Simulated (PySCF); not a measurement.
Al2(mu-Cl)2(Cl)4 (Al2Cl6), SMILES [Cl][Al]([Cl])[Cl].[Al]([Cl])([Cl])[Cl] (of the two monomers; the molecule is their bridged dimer), neutral, multiplicity 1.

The structure is a stationary point at B3LYP-D3(BJ)/def2-SVP. The isomer is the one that the SMILES or the coordinates give; other isomers of the formula were not compared.

The numbers are results of B3LYP/def2-TZVP (PySCF), not measurements.

Computed frontier levels, gap, dipole moment:
* **highest occupied level**: -9.16 eV
* **lowest empty level**: -1.33 eV
* **orbital gap**: 7.83 eV
* **dipole moment**: 0.00 D
* **quadrupole, principal values (traceless, Buckingham form, about the centre of nuclear charge)**: -7.25, -4.89, 12.14 D·Å
